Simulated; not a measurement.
Reactions of H7NOSi2, SMILES `N[SiH2]O[SiH3]`.

Gas-phase electronic energies from the program, PBE0-D4/def2-TZVP geometries. CBS: MP2 limit from def2 TZ/QZ plus the TZ coupled-cluster correction, frozen cores. This one scheme is used for every species. def2 core potentials past Kr. For In, Te outer-core shells are correlated without core-valence functions, which leaves a few kJ/mol of doubt a bond. Each species was taken in one conformer, which may not be the lowest. Close contacts that the SMILES don't draw, and that count in the energies: Cl···B 2.32 Å in `CB([SiH3])CCl`.

| reaction | HF/CBS(def2) (eV) | MP2/CBS(def2) (eV) | CCSD(T)/CBS(def2) (eV) |
| --- | --- | --- | --- |
| `N[SiH2]O[SiH3]` + `F[SiH3]` → `N[SiH2][SiH2]F` + silanol | 1.76 | 1.55 | 1.48 |
| `N[SiH2]O[SiH3]` + `FC[TeH]` → `N[SiH2]C(F)[TeH]` + silanol | 1.69 | 1.29 | 1.30 |
| `N[SiH2]O[SiH3]` + `C[NH][AlH][Cl]` → `[SiH3][NH][AlH][Cl]` + `CO[SiH2]N` | 0.76 | 0.70 | 0.68 |
| `N[SiH2]O[SiH3]` + `OC(F)F` → `N[SiH2]C(O)(F)F` + silanol | 1.84 | 1.58 | 1.54 |
| `N[SiH2]O[SiH3]` + `[SiH3][SiH2][InH2]` → `[SiH3][InH2]` + `N[SiH2]O[SiH2][SiH3]` | 0.19 | 0.19 | 0.15 |
| `N[SiH2]O[SiH3]` + `CB([SiH3])CCl` → `[SiH3]O[SiH2][SiH3]` + `CB(N)CCl` | -0.85 | -0.72 | -0.78 |
| `N[SiH2]O[SiH3]` + `C[Si](O)(S)Cl` → `[SiH3]O[SiH2]S` + `C[Si](N)(O)Cl` | -0.06 | -0.03 | -0.05 |
| `N[SiH2]O[SiH3]` + `N[SiH](S)Cl` → `N[SiH2]S[SiH](N)Cl` + silanol | 0.87 | 0.45 | 0.51 |
| `N[SiH2]O[SiH3]` + `CCC=O` → `O=C[SiH2]O[SiH3]` + `CCN` | 1.63 | 1.60 | 1.51 |
| `N[SiH2]O[SiH3]` + `OCBCl` → `N[SiH2]CO` + `[SiH3]OBCl` | 0.17 | 0.04 | 0.03 |

Largest T1 diagnostic: 0.014, for `[SiH3][SiH2][InH2]`.

Wall-clock times of runs on species here (5 to 14 atoms): PBE0-D4/def2-TZVP relaxation (28 runs), 2.8 s to 3.1 min each on 2 to 4 threads, plus one NVIDIA H100 GPU for 4 of the runs; PBE0-D4/def2-TZVP vibrational analysis (19 runs), 7.5 s to 4.2 min each on 2 to 4 threads. They ran on various AMD EPYC, Arm Neoverse and Intel Xeon processors (where recorded). Some hosts and some GPUs were shared with other jobs. The program was a development build.
